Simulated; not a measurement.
Calculated with an electronic-structure code: Mg$_{2}$HW$_{2}$, molecular dynamics

input.yaml:

```yaml
crystal:
  lattice:
    - [4.912326, 0.033092, 0.065576]
    - [0.040022, 5.94892, -0.070181]
    - [0.098684, -0.060804, 5.163427]
  atoms:
    - { symbol: W, position: [0.008323, 0.167102, 0.251108] }
    - { symbol: W, position: [0.973778, 0.799785, 0.774997] }
    - { symbol: Mg, position: [0.505985, 0.673448, 0.279675] }
    - { symbol: Mg, position: [0.477853, 0.3092, 0.747972] }
    - { symbol: H, position: [0.97588, 0.350286, 0.722652] }
kpoints:
  mp_grid: { grid: [3, 3, 3] }
magnetization:
  spin_polarized: false
scf:
  occupations: { method: cold, width: 0.15 }
hamiltonian:
  pseudopotentials: { kind: paw }
  xc: pbesol
basis:
  ecutwfc: 420
md:
  timestep: 0.4
  n_steps: 20
  ensemble: nvt_langevin
  temperature: 900.0
  initial_velocities: maxwell_boltzmann
  seed: 678491
```

Launch command:

```bash
dft run input.yaml --threads 2 --pin off --max-ram 2560MiB --backend cpu --events-out ev --progress --plain --runs-dir out
```

Output (shortened):

```
Warning: md: disabling space-group detection — thermal motion breaks the input geometry's symmetry, so no spatial operation reduces the k-mesh or symmetrises the density; time reversal is kep […]
Warning: RAYON_NUM_THREADS=2 ignored (pool sized by the plan → 2); use --threads N
Pseudopotentials: kind: paw
Pseudopotential: W, paw, valence charge 14, recommended cutoff 420 eV (normal), W.paw
Pseudopotential: Mg, paw, valence charge 10, recommended cutoff 420 eV (normal), Mg.paw
Pseudopotential: H, paw, valence charge 1, recommended cutoff 420 eV (normal), H.paw
Functional definition: PBEsol
  exchange = pbesol_x
  correlation = pbesol_c
Crystal: 5 atoms, lattice volume = 150.824 Å³
Basis set: ecut = 420 eV, 2937 PW (Γ), exchange–correlation on 72×80×72 points (8 copies of the dense FFT grid, shifted against one another)
Bands: 30, of which v1, the nominal top of the filled ones, is band 25 counted from 1 (24 counted from 0)
Symmetry: 1 space group operations
k-points: 14 of 27 (time reversal used)
[… 7 lines left out …]
Initial density: superposition of atomic densities (neutral atoms: chi_scale 0, normalization atom), corrected by the library's trained network
Functional: x = pbesol(κ = 0.804, μ = 0.123457), c = pbesol(β = 0.046)
SCF iter   1: F=—  HF=-24339.208962 eV  Δρ=4.91e-3  dr2=5.39e-2
SCF iter   2: F=—  HF=-24339.202503 eV  S|Δr|=    0.00e0  Δρ=2.47e-3  dr2=1.45e-2
SCF iter   3: F=—  HF=-24339.200478 eV  S|Δr|=    0.00e0  Δρ=5.19e-4  dr2=9.91e-4
SCF iter   4: F=—  HF=-24339.200362 eV  S|Δr|=    0.00e0  Δρ=2.10e-4  dr2=1.16e-4
SCF iter   5: F=—  HF=-24339.200343 eV  S|Δr|=    0.00e0  Δρ=7.02e-5  dr2=1.00e-5
SCF iter   6: F=—  HF=-24339.200310 eV  S|Δr|=    0.00e0  Δρ=2.06e-5  dr2=9.68e-7
SCF iter   7: F=—  HF=-24339.200308 eV  S|Δr|=    0.00e0  Δρ=8.09e-6  dr2=1.69e-7
SCF iter   8: F=—  HF=-24339.200308 eV  S|Δr|=    0.00e0  Δρ=2.89e-6  dr2=2.14e-8
SCF iter   9: F=-24339.200308 eV  HF=-24339.200308 eV  S|Δr|=    0.00e0  Δρ=1.32e-6  dr2=3.38e-9
md step     0: t =     0.00 fs  T =   720.0 K  F+E_penalty+E_count = -24339.200308 eV  E_kin = 0.465336 eV  (9 SCF iters)
md step     1: t =     0.40 fs  T =   725.9 K  F+E_penalty+E_count = -24339.201733 eV  E_kin = 0.469166 eV  (7 SCF iters)
md step     2: t =     0.80 fs  T =   665.2 K  F+E_penalty+E_count = -24339.204015 eV  E_kin = 0.429896 eV  (6 SCF iters)
md step     3: t =     1.20 fs  T =   689.5 K  F+E_penalty+E_count = -24339.207437 eV  E_kin = 0.445603 eV  (6 SCF iters)
md step     4: t =     1.60 fs  T =   659.5 K  F+E_penalty+E_count = -24339.211646 eV  E_kin = 0.426220 eV  (6 SCF iters)
[… 11 lines left out …]
md step    16: t =     6.40 fs  T =   792.8 K  F+E_penalty+E_count = -24339.326172 eV  E_kin = 0.512360 eV  (4 SCF iters)
md step    17: t =     6.80 fs  T =   835.3 K  F+E_penalty+E_count = -24339.341641 eV  E_kin = 0.539844 eV  (4 SCF iters)
md step    18: t =     7.20 fs  T =   877.4 K  F+E_penalty+E_count = -24339.358436 eV  E_kin = 0.567050 eV  (4 SCF iters)
md step    19: t =     7.60 fs  T =   972.7 K  F+E_penalty+E_count = -24339.376398 eV  E_kin = 0.628652 eV  (4 SCF iters)
md step    20: t =     8.00 fs  T =  1003.4 K  F+E_penalty+E_count = -24339.395494 eV  E_kin = 0.648516 eV  (7 SCF iters)
SCF 21 converged in 7 iterations: F = -24339.395494 eV  dr2 = 1.28e-9
SCF converged after 7 iterations
Stability not checked: this state was not tested for a lower state beside it, because cold or Methfessel-Paxton smearing, or corrected tetrahedra, fill the levels in a way that the test cannot read (fill_not_monotonic; […]
Free energy (F): -24339.395494 eV
Harris-Foulkes:  -24339.395494 eV  (|F-HF|=6.29e-10)
Internal energy: -24339.369942 eV  (E = F + TS)
E sigma→0 (E₀):  -24339.386976 eV
Entropy (-TS):   -0.025552 eV (-5.110 meV/atom)
Fermi energy:    4.595862 eV
--- Per-component energies (eV) ---
  E_band       = -1384.063085
  E_kinetic    = 1024.823352
  E_local      = -6093.204266  (includes V_loc(G=0)·N_el)
  E_nonlocal   = 206.770428
  E_hartree    = 2160.612870
  E_xc         = -571.819325
  E_vxc        = -530.737645  (∫ρ·V_xc dr)
  E_paw        = -17437.226504  (= ΣΔE_a)
[… 5 lines left out …]
  Σ components = -24339.395494   (vs F -24339.395494, Δ=0.00e0)
--- Forces (eV/Å), atoms counted from 1 ---
  atom   1  W     -0.421612    -2.104764     0.530735
  atom   2  W      0.330973     1.949949     0.286109
  atom   3  Mg     0.012956     0.593019    -0.182330
  atom   4  Mg     0.050514    -0.421955     0.113145
  atom   5  H      0.027173    -0.016245    -0.747657
  max |Σ_I F_I| component: 4.94e-6 eV/Å
--- MD trajectory: 20 steps, t = 0.0 → 8.0 fs ---
  final state: T = 1003.4 K   F+E_penalty+E_count = -24339.395494 eV   E_kin = 0.648516 eV
```

The trajectory:

```
t (fs)  ΔF (eV)  E_kin (eV)  T (K)  SCF
   0.0    0.000       0.465    720    9
   0.4   -0.001       0.469    726    7
   0.8   -0.004       0.430    665    6
   1.2   -0.007       0.446    689    6
   1.6   -0.011       0.426    659    6
   2.0   -0.016       0.423    655    4
   2.4   -0.022       0.439    680    4
   2.8   -0.029       0.434    671    4
   3.2   -0.037       0.453    701    4
   3.6   -0.045       0.484    750    4
   4.0   -0.054       0.487    753    7
   4.4   -0.064       0.529    819    4
   4.8   -0.075       0.512    792    4
   5.2   -0.086       0.540    836    4
   5.6   -0.099       0.534    826    4
   6.0   -0.112       0.512    791    3
   6.4   -0.126       0.512    793    4
   6.8   -0.141       0.540    835    4
   7.2   -0.158       0.567    877    4
   7.6   -0.176       0.629    973    4
   8.0   -0.195       0.649   1003    7
```

Langevin friction is the default, 0.01/fs; the temperature counts all 3N degrees of freedom, so it starts below the typed value.

Starting velocities (Å/ps):

```xyz
5
Lattice="4.912 0.033 0.066 0.040 5.949 -0.070 0.099 -0.061 5.163" Properties=species:S:1:pos:R:3:velocities:R:3 pbc="T T T" t=0
W     0.072    0.979    1.285   -0.768    0.207   -1.537
W     4.892    4.743    4.009   -0.325   -1.451    0.880
Mg    2.540    4.006    1.430   -1.693    8.250    7.802
Mg    2.434    1.810    3.872   10.764    1.646   -1.382
H     4.879    2.072    3.771  -19.206  -11.876  -34.992
```

Frame at 0.8 fs, forces in eV/Å:

```xyz
5
Lattice="4.912 0.033 0.066 0.040 5.949 -0.070 0.099 -0.061 5.163" Properties=species:S:1:pos:R:3:forces:R:3 pbc="T T T" t=0.8
W     0.072    0.979    1.284   -0.442   -2.353   -0.138
W     4.892    4.742    4.010    0.407    1.879    0.403
Mg    2.538    4.012    1.436    0.019    0.586   -0.123
Mg    2.442    1.811    3.871   -0.013   -0.409    0.092
H     4.864    2.064    3.743    0.029    0.297   -0.234
```

Frame at 1.6 fs, forces in eV/Å:

```xyz
5
Lattice="4.912 0.033 0.066 0.040 5.949 -0.070 0.099 -0.061 5.163" Properties=species:S:1:pos:R:3:forces:R:3 pbc="T T T" t=1.6
W     0.071    0.979    1.283   -0.441   -2.341   -0.080
W     4.892    4.741    4.011    0.398    1.886    0.391
Mg    2.537    4.019    1.443    0.017    0.587   -0.129
Mg    2.450    1.811    3.870   -0.006   -0.408    0.095
H     4.849    2.061    3.714    0.032    0.277   -0.277
```

Frame at 2.0 fs, forces in eV/Å:

```xyz
5
Lattice="4.912 0.033 0.066 0.040 5.949 -0.070 0.099 -0.061 5.163" Properties=species:S:1:pos:R:3:forces:R:3 pbc="T T T" t=2.0
W     0.071    0.979    1.282   -0.440   -2.334   -0.049
W     4.892    4.741    4.011    0.394    1.890    0.385
Mg    2.535    4.022    1.446    0.016    0.588   -0.132
Mg    2.454    1.811    3.869   -0.003   -0.408    0.096
H     4.844    2.059    3.698    0.033    0.265   -0.301
```

Frame at 2.8 fs, forces in eV/Å:

```xyz
5
Lattice="4.912 0.033 0.066 0.040 5.949 -0.070 0.099 -0.061 5.163" Properties=species:S:1:pos:R:3:forces:R:3 pbc="T T T" t=2.8
W     0.071    0.979    1.281   -0.438   -2.317    0.022
W     4.892    4.740    4.012    0.385    1.896    0.370
Mg    2.533    4.028    1.452    0.015    0.589   -0.139
Mg    2.462    1.811    3.867    0.004   -0.409    0.099
H     4.833    2.057    3.663    0.034    0.242   -0.353
```

Frame at 3.6 fs, forces in eV/Å:

```xyz
5
Lattice="4.912 0.033 0.066 0.040 5.949 -0.070 0.099 -0.061 5.163" Properties=species:S:1:pos:R:3:forces:R:3 pbc="T T T" t=3.6
W     0.070    0.979    1.280   -0.436   -2.295    0.100
W     4.892    4.739    4.012    0.377    1.902    0.355
Mg    2.531    4.034    1.458    0.014    0.590   -0.146
Mg    2.470    1.810    3.866    0.011   -0.411    0.102
H     4.825    2.056    3.624    0.034    0.214   -0.411
```

Frame at 4.4 fs, forces in eV/Å:

```xyz
5
Lattice="4.912 0.033 0.066 0.040 5.949 -0.070 0.099 -0.061 5.163" Properties=species:S:1:pos:R:3:forces:R:3 pbc="T T T" t=4.4
W     0.070    0.979    1.278   -0.434   -2.269    0.179
W     4.892    4.739    4.012    0.369    1.912    0.342
Mg    2.528    4.041    1.464    0.013    0.591   -0.153
Mg    2.478    1.810    3.864    0.018   -0.412    0.104
H     4.817    2.052    3.583    0.034    0.178   -0.471
```

Frame at 5.2 fs, forces in eV/Å:

```xyz
5
Lattice="4.912 0.033 0.066 0.040 5.949 -0.070 0.099 -0.061 5.163" Properties=species:S:1:pos:R:3:forces:R:3 pbc="T T T" t=5.2
W     0.070    0.980    1.277   -0.431   -2.239    0.259
W     4.892    4.738    4.012    0.360    1.919    0.328
Mg    2.525    4.049    1.469    0.012    0.591   -0.160
Mg    2.486    1.809    3.861    0.025   -0.413    0.106
H     4.810    2.051    3.541    0.034    0.142   -0.533
```

Frame at 6.0 fs, forces in eV/Å:

```xyz
5
Lattice="4.912 0.033 0.066 0.040 5.949 -0.070 0.099 -0.061 5.163" Properties=species:S:1:pos:R:3:forces:R:3 pbc="T T T" t=6.0
W     0.069    0.980    1.276   -0.428   -2.205    0.342
W     4.892    4.738    4.012    0.351    1.928    0.313
Mg    2.523    4.056    1.475    0.012    0.592   -0.167
Mg    2.494    1.809    3.858    0.032   -0.415    0.108
H     4.804    2.047    3.496    0.033    0.101   -0.596
```

Frame at 6.4 fs, forces in eV/Å:

```xyz
5
Lattice="4.912 0.033 0.066 0.040 5.949 -0.070 0.099 -0.061 5.163" Properties=species:S:1:pos:R:3:forces:R:3 pbc="T T T" t=6.4
W     0.069    0.981    1.275   -0.427   -2.186    0.382
W     4.893    4.737    4.012    0.348    1.931    0.307
Mg    2.521    4.060    1.478    0.012    0.592   -0.170
Mg    2.497    1.808    3.857    0.035   -0.416    0.109
H     4.803    2.046    3.473    0.032    0.079   -0.628
```

Frame at 7.2 fs, forces in eV/Å:

```xyz
5
Lattice="4.912 0.033 0.066 0.040 5.949 -0.070 0.099 -0.061 5.163" Properties=species:S:1:pos:R:3:forces:R:3 pbc="T T T" t=7.2
W     0.069    0.981    1.273   -0.424   -2.147    0.459
W     4.893    4.736    4.012    0.340    1.940    0.295
Mg    2.519    4.067    1.485    0.013    0.593   -0.176
Mg    2.504    1.807    3.855    0.042   -0.419    0.111
H     4.798    2.043    3.425    0.030    0.033   -0.689
```

Frame at 8.0 fs, forces in eV/Å:

```xyz
5
Lattice="4.912 0.033 0.066 0.040 5.949 -0.070 0.099 -0.061 5.163" Properties=species:S:1:pos:R:3:forces:R:3 pbc="T T T" t=8.0
W     0.069    0.981    1.272   -0.422   -2.105    0.531
W     4.893    4.735    4.012    0.331    1.950    0.286
Mg    2.516    4.074    1.492    0.013    0.593   -0.182
Mg    2.512    1.806    3.854    0.051   -0.422    0.113
H     4.793    2.040    3.374    0.027   -0.016   -0.748
```

Over 8 fs the atoms moved 0.19 Å in the root mean square, H5 the most (0.41 Å); the mean temperature of the second half was 845 K. The start isn't relaxed, so free energy turns into heat.

Caveats: no moments, though an odd count or open d shells may carry them; the k mesh is coarse if the cell is a metal; a short run, far from equilibrium.

Time: 33 s of wall time on 2 CPU thread(s) of a shared host, from atoms.
